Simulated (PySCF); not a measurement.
Two species compared at the same levels of theory.

First species: GeMeH3, CH6Ge.
Structure used (PBE0-D3(BJ)/def2-SVP), in Å, numbered top down from 1:
```xyz
8
CH6Ge angstrom
Ge    -0.0016    0.0033   -0.9182
C      0.0016   -0.0038    1.0345
H     -1.0272    0.0412    1.4197
H      0.5570    0.8633    1.4197
H      0.4770   -0.9198    1.4135
H      1.4419   -0.0249   -1.4582
H     -0.6981    1.2711   -1.4510
H     -0.7505   -1.2304   -1.4600
```

Second species: Au(CO)(SMe), C₂H₃AuOS (singlet state).
Structure used (PBE0-D3(BJ)/def2-SVP), in Å, numbered top down from 1:
```xyz
8
C2H3AuOS angstrom
Au     0.4723   -0.9016    1.0567
C      0.4041   -1.0191    2.9850
O      0.3538   -1.0669    4.1158
S      0.5823   -0.8135   -1.2197
C     -0.3174    0.7171   -1.6465
H     -1.3640    0.6852   -1.3147
H     -0.3034    0.7896   -2.7431
H      0.1723    1.6092   -1.2334
```

Levels: CAM-B3LYP/def2-SVPD for dipole moment, HOMO energy, LUMO energy, HOMO–LUMO gap and static isotropic polarisability; TDDFT CAM-B3LYP/def2-SVPD for lowest singlet excitation; TDA CAM-B3LYP/def2-SVPD for lowest triplet excitation (Tamm–Dancoff); PBE0-D3(BJ)/def2-SVP for rotational constant A and rotational constant C. Geometries: PBE0-D3(BJ)/def2-SVP. Each structure is a single optimised conformer of the isolated species (atoms past krypton carry core potentials, spin–orbit coupling is left out). Electronic properties by PySCF.

| property | column X | column Y |
| --- | --- | --- |
| dipole moment | 0.67 D | 3.18 D |
| HOMO energy | -10.32 eV | -7.45 eV |
| LUMO energy | 0.99 eV | -1.30 eV |
| HOMO–LUMO gap | 11.31 eV | 6.15 eV |
| lowest singlet excitation | 8.23 eV | 3.35 eV |
| lowest triplet excitation (Tamm–Dancoff) | 7.80 eV | 3.27 eV |
| static isotropic polarisability | 46.7 au | 85.0 au |
| rotational constant A | 53.089 GHz | 13.455 GHz |
| rotational constant C | 8.591 GHz | 0.974 GHz |

(1) Which column belongs to which species?

(2) How does each property change from the first species to the second?

Answers

(1) Column X is the first species and column Y the second. The first has 8 atoms and 44 electrons, the second 8 and 118.

(2) dipole moment +2.51 D; HOMO energy +2.87 eV; LUMO energy -2.29 eV; HOMO–LUMO gap -5.16 eV; lowest singlet excitation -4.88 eV; lowest triplet excitation (Tamm–Dancoff) -4.53 eV; static isotropic polarisability +38.3 au; rotational constant A -39.634 GHz; rotational constant C -7.617 GHz.

On the first: The vertical singlet–triplet gap S1 − T1 is 0.43 eV (TDDFT singlet less Tamm–Dancoff triplet; S1: HOMO→LUMO, weight 0.92; T1: HOMO→LUMO, weight 0.62, beside HOMO→LUMO+1, weight 0.32). In wavenumbers S1 is 66400 cm⁻¹ (1 eV = 8065.54 cm⁻¹). The calculation is non-relativistic and has no spin–orbit coupling, an omission that weighs most on germanium.

On the second: The polarisability is 12.60 Å³ as a volume (1 au = 0.148185 Å³). In wavenumbers S1 is 27000 cm⁻¹ (1 eV = 8065.54 cm⁻¹). Atoms past krypton carry effective core potentials; spin–orbit coupling is left out.

Wall-clock times with 8 atoms in the input: PBE0-D3(BJ)/def2-SVP geometry optimisation (2 runs), 6.2 to 28 s each; TDDFT CAM-B3LYP/def2-SVPD (2 runs), 5.2 to 31 s each. They ran on one thread (processor not recorded). The times give a sense of scale, and aren't a controlled comparison.
